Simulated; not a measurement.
Ideal-gas functions of `B1[NH][AlH][SiH2]1` at 298.15 K and 1 bar, from a frequency run at PBE0-D4/def2-TZVP.

Molar mass 84.93 g/mol, point group Cs (symmetry number 1), electronic degeneracy 1, moments of inertia 73.091, 117.5, 184.695 u Å². Harmonic wavenumbers (cm⁻¹, unscaled): 87, 333, 367, 422, 463, 532, 546, 597, 657, 716, 737, 907, 923, 954, 1195, 1272, 1904, 2202, 2209, 2590, 3584.

Use S(trans) = R[1.5 ln M + 2.5 ln T − 1.1517]; rotational temperatures θ = 24.2544 K / I; S(rot) = R[ln(√π/σ · √(T³/θAθBθC)) + 1.5]; for each mode x = 1.438777 ν̃/T, S = R[x/(eˣ − 1) − ln(1 − e⁻ˣ)] and H = RT x/(eˣ − 1); 1 cm⁻¹ = 0.0119627 kJ/mol; R = 8.31446 J/(mol·K).

**Question.** By hand: the entropy, in J/(mol·K).

**Answer.** Translation 164.3. Rotation: θ = 0.3318, 0.2064, 0.1313 K, giving 107.9. Vibration, mode by mode: 15.59, 5.21, 4.57, 3.70, 3.17, 2.44, 2.31, 1.90, 1.51, 1.20, 1.11, 0.57, 0.53, 0.47, 0.18, 0.13, 0.01, 0.00, 0.00, 0.00, 0.00, in all 44.6. Electronic 0.0. Sum 316.8 J/(mol·K).

**Question.** By hand: H − E and G − E in kJ/mol, counted from the electronic energy.

**Answer.** Zero-point energy ½ × 23197 × 0.0119627 = 138.7; thermal vibration 8.1; translation, rotation and pV give 4 RT = 9.9. H − E = 156.7 kJ/mol, and G − E = 156.7 − 298.15 × 316.8/1000 = 62.2 kJ/mol.

Vibration gives 14 % of the entropy, 15.6 J/(mol·K) of it from the mode under 150 cm⁻¹: soft modes count most, and the harmonic formula is weakest for them.

Wall-clock times of runs on this molecule (9 atoms): PBE0-D4/def2-TZVP relaxation, 15 s; PBE0-D4/def2-TZVP vibrational analysis, 75 s. They ran on 2 threads of Intel Xeon 6975P-C. The hosts were shared, so the times are rough. The program was a development build.
